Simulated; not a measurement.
The aim was a calculation of F$_{3}$Si, doublet, geometry from GFN2-xTB with MP2/3-21G.

Here is a job for the program.
Input:
```yaml
crystal:
  periodic: [false, false, false]
  atoms:
    - {symbol: Si, position_ang: [0.25525364, 0.24331611, 0.24315598]}
    - {symbol: F, position_ang: [-0.69074141, -0.73372896, 1.06805322]}
    - {symbol: F, position_ang: [-0.73927609, 1.06837931, -0.68429241]}
    - {symbol: F, position_ang: [1.03295628, -0.71314208, -0.76200346]}
basis:
  gaussian:
    orbitals: 3-21G.json
magnetization: {spin_polarized: true, initial_magnetization: 1}
correlation: {method: mp2}
accuracy: tight
```
The basis file holds 3-21G in the JSON format of the Basis Set Exchange.

Output, abridged:

```
Error: YAML parse error: error: line 13 column 1: unknown variant `tight`, expected one of low, medium, high
  --> <input>:13:1
   |
11 | magnetization: {spin_polarized: true, initial_magnetization: 1}
12 | correlation: {method: mp2}
13 | accuracy: tight
   | ^ unknown variant `tight`, expected one of low, medium, high
```

Task: Find the mistake and give the fix.

Result: accuracy has a value that isn't offered. The program stops before any SCF cycle: `Error: YAML parse error: error: line 13 column 1: unknown variant 'tight', expected one of low, medium, high`. Mend: low, medium or high.
```diff
 correlation: {method: mp2}
-accuracy: tight
```
The mended run converges to -584.62972 Eh.
